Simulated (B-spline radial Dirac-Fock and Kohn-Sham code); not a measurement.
## No³⁷⁺: eigenvalues, ΔSCF and the reference

System: No³⁷⁺, [Kr] 4d10 4f14 5s2 5p3.

The density-functional columns are spherical, spin-unpolarised Dirac-Kohn-Sham results without Breit or QED terms: −ε is minus the orbital energy of the initial state and ΔSCF the difference of two total energies. The reference in the last column comes from Dirac-Fock ΔSCF + Breit + QED. All numbers are from an atomic code on a B-spline grid, in eV; a selection of levels is shown. For the 1s level of heavy atoms much of the gap between ΔSCF and the reference is the Breit and QED part, -1065.8 eV here; for other levels the error of the functional can be larger.

```csv
level,LDA −ε,LDA ΔSCF,Dirac-Fock
K (1s),150623.0,151566.2,150489.0
L1 (2s),30308.4,30508.7,30508.9
L2 (2p1/2),29434.1,29695.7,29535.6
L3 (2p3/2),22951.3,23143.5,23127.1
M1 (3s),8788.4,8861.0,8934.1
M2 (3p1/2),8376.4,8454.6,8490.1
M3 (3p3/2),6837.2,6903.8,6957.1
M4 (3d3/2),6188.6,6266.4,6282.1
M5 (3d5/2),5896.6,5970.8,5994.7
N1 (4s),3213.6,3252.4,3303.3
N3 (4p3/2),2587.3,2622.8,2662.2
N4 (4d3/2),2280.9,2317.1,2338.8
N5 (4d5/2),2203.7,2239.0,2261.6
N6 (4f5/2),1802.1,1839.6,1839.9
N7 (4f7/2),1779.8,1816.8,1818.4
O1 (5s),1554.4,1576.9,1571.3
"O2,3 (5p)",1371.1,1391.8,1385.9
```

Values without a named source are computed, but for edge energies of neutral atoms, which are taken from tables.
